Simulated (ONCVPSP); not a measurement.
# gadolinium: ONCV pseudisation with PBE, scalar-relativistic reference atom.

Input for ONCVPSP 4.0.1:

```
# ATOM AND REFERENCE CONFIGURATION
# atsym  z   nc   nv     iexc    psfile
  Gd 64.00    9    5        4      upf
#
#   n    l    f
    1    0    2.00
    2    0    2.00
    2    1    6.00
    3    0    2.00
    3    1    6.00
    3    2   10.00
    4    0    2.00
    4    1    6.00
    4    2   10.00
    4    3    7.00
    5    0    2.00
    5    1    6.00
    5    2    1.00
    6    0    2.00
#
# PSEUDOPOTENTIAL AND OPTIMIZATION
# lmax
    3
#
#   l,   rc,      ep,       ncon, nbas, qcut
    0    1.80    0.00    4    9    6.30
    1    1.50    0.00    5    8    4.40
    2    0.70    0.00    4    8   12.40
    3    1.30    0.00    4    8   11.80
#
# LOCAL POTENTIAL
# lloc, lpopt,  rc(5),   dvloc0
    4    5    0.50    2.00
#
# VANDERBILT-KLEINMAN-BYLANDER PROJECTORs
# l, nproj, debl
    0    2    1.80
    1    1    0.60
    2    2    1.00
    3    1    0.40
#
# MODEL CORE CHARGE
# icmod, fcfact, rcfact
    3    3.75    1.55
#
# LOG DERIVATIVE ANALYSIS
# epsh1, epsh2, depsh
   -3.00    5.00    0.02
#
# OUTPUT GRID
# rlmax, drl
    6.00    0.01
#
# TEST CONFIGURATIONS
# ncnf
    4
# nvcnf
#   n    l    f
    5
    4    3    7.00
    5    0    2.00
    5    1    6.00
    5    2    1.00
    6    0    1.00
#
    5
    4    3    7.00
    5    0    2.00
    5    1    6.00
    5    2    1.00
    6    0    0.00
#
    5
    4    3    7.00
    5    0    2.00
    5    1    6.00
    5    2    0.00
    6    0    0.00
#
    5
    4    3    6.00
    5    0    2.00
    5    1    6.00
    5    2    0.00
    6    0    0.00
#
```

Command:

```bash
oncvpsp.x < Gd.dat > Gd.out
```

The program printed (shortened: citation, most of the input echo, consistency checks and plot data are left out):

```
[... start of the log left out ...]
    Residual kinetic energy error=  1.98D-03 Ha

    Energy error per electron        Cutoff
         Ha          eV             Ha
         0.01000     0.27211       62.25
         0.00100     0.02721       82.58
         0.00010     0.00272      230.09
         0.00001     0.00027      599.45

Calculating optimized projector #   1

 for l=   3

    Fraction of norm inside rc  0.849619
    Optimizing pswf for qcut=  11.80 a_B^-1,  ecut=  69.67 Ha
    Residual kinetic energy error=  4.15D-04 Ha

    Energy error per electron        Cutoff
         Ha          eV             Ha
         0.01000     0.27211       59.06
         0.00100     0.02721       66.23
         0.00010     0.00272      141.44
         0.00001     0.00027      202.57

Construct Vanderbilt / Kleinmman-Bylander projectors

B matrix Hermiticity error, ll=   0
   1   2    1.4328E-04

  Orthonormal projector coefficients  2.3722E+01  2.2400E+00

B matrix Hermiticity error, ll=   2
   1   2    4.5606E-05

  Orthonormal projector coefficients -8.5730E+02  2.2852E+01
oncvpsp: lschvkbb ERROR   3   2 100
```

The run stopped because the bound-state solver with the separable projectors failed.

The run took about 2.4 s on one core of a shared server CPU.
